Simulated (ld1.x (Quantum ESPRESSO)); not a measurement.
## PBEsol RRKJ dataset for chromium, scalar-relativistic all-electron reference.

ld1.x (Quantum ESPRESSO) 7.5 input, shortened:

```
&input
   title='Cr', zed=24., rel=1, dft='PBESOL', iswitch=3,
   config='[Ar] 3d5 4s0.75 4p0'
 /
 &inputp
   pseudotype=2, tm=.false., lloc=1,
   nlcc=.false.
 /
3
4S  1  0   0.75   0.00  2.50  2.50  0.0
3D  3  2   5.00   0.00  1.65  1.65  0.0
4P  2  1   0.00   0.00  3.55  3.55  0.0
 &test
   configts(1)='3d5 4s0.75 4p0'
 /
```

(1) Does this generation succeed?

Answers

(1) No. ld1.x (Quantum ESPRESSO) 7.5 stopped with "compute_phi: phi has nodes before r_c": the RRKJ expansion in Bessel functions gave a pseudo-wave with a node inside its radius. Before that it printed "This function has    1 nodes for 0 < r <    2.514".

The calculation behind this lasted 0.12 s of wall time on one thread (processor not recorded).
